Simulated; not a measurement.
Results of a calculation; reference values are marked as such.
Correlation energies from several functionals, in hartree. Species: Tb4+ [Xe] 4f7; Re2+ [Xe] 4f14 5d5; Ir4+ [Xe] 4f14 5d5; Ge2+ [Ar] 3d10 4s2; Bh [Rn] 5f14 6d5 7s2. Level of theory: non-relativistic Kohn-Sham, LDA (Slater exchange, Perdew-Wang correlation), spin-polarised, spherical densities, point nucleus (a radial shooting solver on a logarithmic mesh with Libxc functionals). Every spin shell is full or empty, so the densities are truly spherical. Functionals are evaluated on that one density, not self-consistently.

functional     Tb4+     Re2+     Ir4+     Ge2+       Bh
PW92        -6.2279  -7.5881  -7.7156  -2.7674  -11.543
VWN5        -6.2545  -7.6203  -7.7482  -2.7805  -11.588
PZ          -6.2207  -7.5875  -7.7152  -2.7639  -11.554
Chachiyo    -6.1461  -7.5001  -7.6277  -2.7269  -11.425
PBE         -3.5448  -4.4335  -4.5028  -1.4549  -6.9781
PW91        -3.8248  -4.7628  -4.8399  -1.5831  -7.4595
AM05        -5.8393  -7.1465  -7.2718  -2.5516  -10.947
OP (B88)    -3.1740  -3.8548  -3.9054  -1.4267  -5.8198
revTPSS     -3.5789  -4.4646  -4.5339  -1.4812  -7.0220
SCAN        -3.5696  -4.4761  -4.5312  -1.4713  -7.0533
r2SCAN      -3.5870  -4.4901  -4.5460  -1.4816  -7.0552
Tao-Mo      -3.4506  -4.3301  -4.4000  -1.3904  -6.8538

Run times: 5 timed runs behind this took 0.19 to 0.38 s of wall time each (median 0.29 s), on one thread (processor not recorded).
